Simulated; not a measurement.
Two isomers of CH7NOSi2: A = `N=C(O)[SiH2][SiH3]`, B = `N[Si]1(O)C[SiH2]1`.

Calculated with an electronic-structure code (gas phase, PBE0-D4/def2-TZVP geometries, no zero-point term in ΔE). CCSD(T)/CBS is the MP2 limit (def2-TZVPP, def2-QZVPP) plus CCSD(T) − MP2 in def2-TZVPP, frozen cores. DFT in def2-TZVPP. B3LYP here is the variant with VWN-RPA as its local correlation; programs differ in this. One conformer a species, not always the lowest.

A:

```xyz
12

N     0.075    1.704   -1.816
C    -0.207    1.246   -0.672
O    -0.066    2.037    0.411
Si   -0.805   -0.504   -0.219
Si    0.726   -1.519    1.229
H    -0.073    1.016   -2.547
H     0.247    2.896    0.088
H    -2.147   -0.410    0.415
H    -0.920   -1.245   -1.503
H     2.079   -1.507    0.613
H     0.766   -0.785    2.520
H     0.325   -2.929    1.481
```

B:

Z-matrix (Å, degrees):
```
Si
O 1 1.642
C 1 1.854 2 121.2
N 1 1.695 2 108.7 3 -135.9
Si 1 2.257 2 121.7 3 65.9
H 2 0.959 1 115.1 3 -81.0
H 3 1.091 1 115.2 2 1.3
H 3 1.089 1 121.8 2 -137.4
H 4 1.005 1 120.8 2 146.0
H 4 1.006 1 122.7 2 -57.5
H 5 1.486 1 121.5 2 154.6
H 5 1.488 1 127.1 2 -14.5
```

**Question.** Which isomer does CCSD(T)/CBS put lower? Give the gap. (Best estimate.)

**Answer.** The calculation gave: B, by 44.2 kcal/mol.

**Question.** Give E(B) − E(A) in kcal/mol with HF/def2-TZVPP, B3LYP-D4, CCSD(T)/def2-TZVPP, MP2/def2-TZVPP, PBE0-D4, B3LYP, B2PLYP. (An estimate is asked.)

**Answer.** The program gave: HF/def2-TZVPP -36.4, B3LYP-D4 -39.0, CCSD(T)/def2-TZVPP -41.5, MP2/def2-TZVPP -46.7, PBE0-D4 -42.8, B3LYP -38.3, B2PLYP -41.1. None reverses the order clearly.

Largest T1 diagnostic: 0.015.

From PBE to PBE0 (25 % exact exchange), in def2-TZVPP and without D4, E(B) − E(A) moves by −3.6 kcal/mol. In def2-TZVPP, CCSD(T) changes the Hartree–Fock value by −5.2 kcal/mol (the triples alone add +0.4 kcal/mol) and MP2 changes it by −10.3 kcal/mol.

Wall-clock times of runs on species here (12 atoms): PBE0-D4/def2-TZVPP single point (2 runs), 3.4 to 3.6 s each; B3LYP-D4/def2-TZVPP single point (2 runs), 5.5 to 6 s each; MP2/def2-QZVPP single point (2 runs), 25 to 26 s each; PBE0-D4/def2-TZVP relaxation (2 runs), 50 to 87 s each; CCSD(T)/def2-TZVPP single point (2 runs), 2 to 3.3 min each. They ran on 4 threads of Arm Neoverse V2 or Intel Xeon Platinum 8259CL. The hosts were shared, and the program was a development build.
